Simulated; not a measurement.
```yaml
crystal:
  periodic: [false, false, false]
  atoms:
    - {symbol: Sn, position_ang: [0.003447, -0.010037, 0.016801]}
    - {symbol: Cl, position_ang: [-0.000761, 0.000935, 2.362669]}
    - {symbol: O, position_ang: [1.852360, -0.139457, -0.617768]}
    - {symbol: C, position_ang: [2.725805, -1.120718, -0.112585]}
    - {symbol: H, position_ang: [2.773469, -1.123808, 0.991890]}
    - {symbol: H, position_ang: [3.735908, -0.896431, -0.491199]}
    - {symbol: H, position_ang: [2.455432, -2.137632, -0.449959]}
    - {symbol: O, position_ang: [-0.810172, 1.650062, -0.632196]}
    - {symbol: C, position_ang: [-0.387542, 2.900675, -0.143345]}
    - {symbol: H, position_ang: [-0.403852, 2.956158, 0.960703]}
    - {symbol: H, position_ang: [-1.083837, 3.663030, -0.527908]}
    - {symbol: H, position_ang: [0.628615, 3.164529, -0.488114]}
    - {symbol: O, position_ang: [-1.032445, -1.545763, -0.621883]}
    - {symbol: C, position_ang: [-2.339356, -1.776696, -0.151613]}
    - {symbol: H, position_ang: [-2.395116, -1.818031, 0.951781]}
    - {symbol: H, position_ang: [-2.667048, -2.753833, -0.541046]}
    - {symbol: H, position_ang: [-3.054909, -1.012982, -0.506218]}
basis:
  gaussian: {orbitals: def2-TZVPD}
total_charge: -1
magnetization: {spin_polarized: true, initial_magnetization: 1}
hamiltonian: {xc: pbe0, dispersion: d4}
scf: {omitted_lower_state_checks: [starts]}
output: {orbitals: {seedname: orbitals}}
```

```sh
$ dft run in.yaml --threads 4 --pin off --events-out ev --progress --plain --max-ram 4787MiB
```

Does this run fit into the memory that it is given?

No. It has 414 basis functions, and the program plans for 6 GiB where 5 GiB are given.

Run time: the PBE0-D4/def2-TZVPD single point behind this (17 atoms in its input) lasted 14 s of wall time on 4 threads of Intel Xeon at 2.5 GHz. The host was shared, and the program was a development build.
